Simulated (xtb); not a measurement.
xtb input (GFN2-xTB):

```bash
xtb mol.xyz --gfn 2 --sp --chrg 0 --uhf 0
```
mol.xyz:
```
3

S      0.00772624    -0.71426207     0.01342400
S      1.69691910     0.37510159    -0.02943034
S     -1.70464534     0.33916048     0.01600634
```

End of the output:

```
         :::::::::::::::::::::::::::::::::::::::::::::::::::::
         ::                     SUMMARY                     ::
         :::::::::::::::::::::::::::::::::::::::::::::::::::::
         :: total energy              -9.745316685536 Eh    ::
         :: gradient norm              0.059249364555 Eh/a0 ::
         :: HOMO-LUMO gap              0.562766671503 eV    ::
         ::.................................................::
         :: SCC energy                -9.760011622201 Eh    ::
         :: -> isotropic ES            0.004665506287 Eh    ::
         :: -> anisotropic ES          0.002421203265 Eh    ::
         :: -> anisotropic XC          0.006333989192 Eh    ::
         :: -> dispersion             -0.002687577490 Eh    ::
         :: repulsion energy           0.014694936665 Eh    ::
         :: add. restraining           0.000000000000 Eh    ::
         :: total charge               0.000000000018 e     ::
         :::::::::::::::::::::::::::::::::::::::::::::::::::::

           -------------------------------------------------
          |                Property Printout                |
           -------------------------------------------------

    * Orbital Energies and Occupations

         #    Occupation            Energy/Eh            Energy/eV
      -------------------------------------------------------------
         1        2.0000           -0.7840375             -21.3347
         2        2.0000           -0.7395436             -20.1240
         3        2.0000           -0.7287979             -19.8316
         4        2.0000           -0.5250021             -14.2860
         5        2.0000           -0.5038631             -13.7108
         6        2.0000           -0.4928330             -13.4107
         7        2.0000           -0.4230559             -11.5119
         8        2.0000           -0.4038626             -10.9897
         9        2.0000           -0.4036483             -10.9838 (HOMO)
        10        0.0001           -0.3829670             -10.4211 (LUMO)
        11                         -0.2845844              -7.7439
        12                         -0.2542430              -6.9183
        13                         -0.0632382              -1.7208
        14                         -0.0594636              -1.6181
        15                         -0.0551586              -1.5009
Note: The following floating-point exceptions are signalling: IEEE_DENORMAL
normal termination of xtb
        16                         -0.0349171              -0.9501
        17                         -0.0254652              -0.6929
        18                         -0.0163754              -0.4456
        19                         -0.0145787              -0.3967
        20                         -0.0138787              -0.3777
       ...                                ...                  ...
        27                          0.5114922              13.9184
      -------------------------------------------------------------
                  HL-Gap            0.0206813 Eh            0.5628 eV
             Fermi-level           -0.3930289 Eh          -10.6949 eV

     #   Z          covCN         q      C6AA      α(0)
     1  16 S        1.956     0.262   130.829    19.251
     2  16 S        0.982    -0.131   144.604    20.339
     3  16 S        0.982    -0.131   144.604    20.339

 Mol. C6AA /au·bohr⁶  :       1259.411504
 Mol. C8AA /au·bohr⁸  :      61700.080896
 Mol. α(0) /au        :         59.929042

Wiberg/Mayer (AO) data.
largest (>0.10) Wiberg bond orders for each atom

 ---------------------------------------------------------------------------
     #   Z sym  total        # sym  WBO       # sym  WBO       # sym  WBO
 ---------------------------------------------------------------------------
     1  16 S    3.177 --     2 S    1.588     3 S    1.588
     2  16 S    2.204 --     1 S    1.588     3 S    0.616
     3  16 S    2.204 --     1 S    1.588     2 S    0.616
 ---------------------------------------------------------------------------

Topologies differ in total number of bonds
Writing topology from bond orders to xtbtopo.mol

molecular dipole:
                 x           y           z       tot (Debye)
 q only:        0.006      -0.530       0.010
   full:        0.006      -0.553       0.010       1.405
molecular quadrupole (traceless):
                xx          xy          yy          xz          yz          zz
 q only:       -2.882      -0.049       1.709       0.054      -0.010       1.173
  q+dip:       -4.739      -0.071       2.010       0.100       0.015       2.730
   full:       -4.323      -0.056       1.002       0.102       0.045       3.321

           -------------------------------------------------
          | TOTAL ENERGY               -9.745316685536 Eh   |
          | GRADIENT NORM               0.059249364555 Eh/α |
          | HOMO-LUMO GAP               0.562766671503 eV   |
           -------------------------------------------------

------------------------------------------------------------------------
------------------------------------------------------------------------
 total:
 SCF:
```

This state (charge 0, singlet) is run at the relaxed geometry of the species with charge -1 and multiplicity 2.
